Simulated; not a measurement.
## Energy profile

The step: C₂H₆Zn ([CH3][Zn][CH3]) + NH₃ → CH₅NZn ([CH3][Zn][NH2]) + CH₄; bonds formed: Zn1–N5, C2–H4; bonds broken: Zn1–C2, H4–N5 (atoms numbered as in the saddle structure below).

```
13
angstrom
Zn -0.3961 0.1804 -0.3096
C 1.2458 -0.7414 0.9622
C -1.7842 -0.7408 -1.3207
H 1.0583 0.6774 0.7743
N 0.5544 1.8157 0.3536
H 0.5602 -1.3490 1.5644
H 1.6485 -1.3777 0.1659
H 2.0925 -0.5062 1.6176
H -2.7238 -0.7421 -0.7620
H -1.5044 -1.7789 -1.5114
H -1.9670 -0.2502 -2.2793
H 1.1029 2.3826 -0.2815
H 0.1127 2.4299 1.0266
```

Electronic energies by CCSD(T) at an estimated basis limit (MP2 extrapolated from triple and quadruple zeta, plus CCSD(T) − MP2 in triple zeta), on PBE0-D4/def2-TZVP structures; C2H9NZn, singlet; no counterpoise correction. Basis: def2-TZVPP and def2-QZVPP; cores frozen in the correlated methods. The 3s and 3p shells of Cu and Zn are frozen; filled d shells are correlated. Extrapolation: Hartree–Fock as exp(−7.88 √X), correlation as X^−2.97.

Task: Give the profile in eV, counted from the separated reactants. (To be estimated.)

Result: Computed:
```json
{"point": "separated: C2H6Zn (linked as [CH3][Zn][CH3]; Zn1, C2, C3, H6, H7, H8, H9, H10, H11; singlet) + NH3 (H4, N5, H12, H13; singlet)", "eV": "0.000"}
{"point": "start structure", "eV": "-0.374"}
{"point": "saddle", "eV": "1.208"}
{"point": "end structure", "eV": "-0.474"}
{"point": "separated: CH5NZn (linked as [CH3][Zn][NH2]; Zn1, C3, N5, H9, H10, H11, H12, H13; singlet) + CH4 (C2, H4, H6, H7, H8; singlet)", "eV": "-0.415"}
```

No T1 diagnostic of these runs exceeds 0.015. The end structure is not quite a true minimum (one mode of 45i cm⁻¹).

The step is the kind of exchange with an N–H group that builds nitride films in atomic layer and chemical vapour deposition.

For scale, one of the runs: CCSD(T)/def2-TZVPP, 283 basis functions, launched by `dft run in.yaml --threads 8 --pin off --events-out ev --progress --plain --max-ram 19148MiB`. Time: 3.3 min of wall clock on 8 CPU threads of an Arm Neoverse V1; the host was shared. Peak host memory: 8.4 GiB.
